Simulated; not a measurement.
The numbers below are computed, except where a source is named.
Problem. The curium ion Cm3+, 93 electrons, occupied as [Rn] 5f5.25 6d1.75 (fractional occupations, a model configuration). Level of theory: scalar-relativistic Kohn-Sham, SCAN, spin-unpolarised, spherical densities, finite nucleus; meta-GGA in the generalised Kohn-Sham scheme; Fermi nuclear charge, rms radius 5.8153 fm (a radial shooting solver on a logarithmic mesh with Libxc functionals). Some entries of the table are withheld. Estimate them.

orbital  occ.  eigenvalue (eV)  <1/r> (bohr^-1)
1s          2        -128871.8            132.6
2s          2              (1)              (2)
2p          6        -20104.80            25.52
3s          2        -6333.873            11.50
3p          6        -5103.154            9.885
3d         10        -4099.458            9.114
4s          2        -1691.254            5.028
4p          6        -1288.540            4.382
4d         10        -904.9139            3.954
4f         14        -508.7066            3.613
5s          2        -412.3693              (3)
5p          6        -285.2853            1.976
5d         10        -156.2365              (4)
6s          2         -86.7105            1.004
6p          6         -54.8273           0.8055
5f       5.25         -38.1203            1.156
6d       1.75         -25.7244           0.5611

Solution. 
(1) 2s eigenvalue (eV): -24566.85
(2) 2s <1/r> (bohr^-1): 31.32
(3) 5s <1/r> (bohr^-1): 2.296
(4) 5d <1/r> (bohr^-1): 1.661

The calculation behind this needed 0.23 s (wall time) on one thread (processor not recorded).
